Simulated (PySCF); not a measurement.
Isomers of [C7H11NP]+ (charge +1), one GFN2-xTB conformer each. Single-point energies are computed at PBE0/pcSseg-1 (PySCF, gas phase, no added dispersion term), electronic only.

| SMILES | GFN2-xTB relative energy (kJ/mol) |
| --- | --- |
| CC1=C[P@H+](CC#N)CC1 | 143.7 |
| C[PH+](C)c1ccccn1 | 4.5 |
| Cc1ccc([PH2+]N)cc1 | 0.0 |

Conformers: `[CH3:1][C:2]1=[CH:3][P@H+:4]([CH2:5][C:6]#[N:7])[CH2:8][CH2:9]1` (charge +1) with C3–P4–C5–C6 -57°, C2–C3–P4–C5 108°, C3–P4–C8–C9 15°, P4–C8–C9–C2 -17°, C1–C2–C9–C8 -169°; `[CH3:1][PH+:2]([CH3:3])[c:4]1[cH:5][cH:6][cH:7][cH:8][n:9]1` (charge +1) with C1–P2–C4–C5 121°; `[CH3:1][c:2]1[cH:3][cH:4][c:5]([PH2+:6][NH2:7])[cH:8][cH:9]1` (charge +1) with C4–C5–P6–N7 -128°, C5–P6–N7–H 54° and -86°.

Task: What does PBE0/pcSseg-1 give for the same structures?

Result: 
```tsv
SMILES	PBE0/pcSseg-1 E (Eh)	PBE0/pcSseg-1 (kJ/mol)	GFN2-xTB (kJ/mol)	point group
C[PH+](C)c1ccccn1	-668.66391	0.0	4.5	Cs
Cc1ccc([PH2+]N)cc1	-668.65674	18.8	0.0	C1
CC1=C[P@H+](CC#N)CC1	-668.61912	117.6	143.7	C1
```

GFN2-xTB puts Cc1ccc([PH2+]N)cc1 lowest instead; measured from each level's own lowest isomer, the values differ by up to 26.1 kJ/mol (CC1=C[P@H+](CC#N)CC1: 143.7 against 117.6). Neighbours under 21 kJ/mol apart (C[PH+](C)c1ccccn1 and Cc1ccc([PH2+]N)cc1) can change places with a better method, another conformer or zero-point energy.

Task: Which frontier levels and rotational constants go with these structures?

Result: 
| SMILES | HOMO (eV, PBE0/pcSseg-1) | LUMO (eV) | A, B, C (MHz) |
| --- | --- | --- | --- |
| C[PH+](C)c1ccccn1 | -12.02 | -5.49 | 2911, 893.7, 849.1 |
| Cc1ccc([PH2+]N)cc1 | -11.36 | -5.47 | 4154, 708.5, 632.9 |
| CC1=C[P@H+](CC#N)CC1 | -12.49 | -5.43 | 2011, 1125, 978.0 |

Task: As an exercise, what shares would exp(−E/RT) give at 1000 K from these electronic energies alone (no entropy, no degeneracies)?

Result: RT = 8.314 kJ/mol: C[PH+](C)c1ccccn1 90.6 %, Cc1ccc([PH2+]N)cc1 9.4 %, CC1=C[P@H+](CC#N)CC1 under 0.1 %.

Cost: 3 timed runs behind this (PBE0/pcSseg-1 NMR shielding; inputs of 20 atoms) took 50 s to 2 min of wall time each, on one thread of Arm Neoverse V1 (where recorded). Some hosts were shared, so the times are rough.
